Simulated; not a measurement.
Q: Numerical settings for the mendelevium ion Md+, [Rn] 5f13 7s1. Method: scalar-relativistic Kohn-Sham, LDA (Slater exchange, Perdew-Wang correlation), spin-unpolarised, spherical densities, point nucleus; computed with a radial shooting solver on a logarithmic mesh with Libxc functionals. The defaults (mesh step 0.008 in ln r, mesh end at 40 bohr or more with all orbitals vanishing there, Anderson mixing 0.5 over 9 steps, residual threshold near 1e-9 with the energy settled to 1e-9 hartree or 1e-11 of itself, here a cap of 55 iterations) give E = -35636.551 hartree and 7s at -10.000 eV in 16 iterations. Run on one thread of a shared host, so times are rough (Arm Neoverse N1): 0.28 s of CPU time, 0.28 s wall, 16 iterations on 2686 mesh points. One setting is changed at a time: mesh step in ln r 0.08; mesh step in ln r 0.03; mesh step in ln r 0.2; mesh end (bohr) 20; mesh end (bohr) 1; residual threshold 0.001; residual threshold 0.01; mixing 0.05; linear mixing, mixing 0.5; linear mixing, mixing 1; mixing history 2; iteration cap 2. Which runs fail to converge, and which converge to a wrong energy?

A: Not converged within the cap: mesh step in ln r 0.08; mesh step in ln r 0.2; linear mixing, mixing 1; iteration cap 2. Settled on a wrong energy, with an occupied level pushed above zero by the early mesh end: mesh end (bohr) 1 (+414 hartree). Apart from these: no run marked as converged misses the energy by more than 1 mhartree.
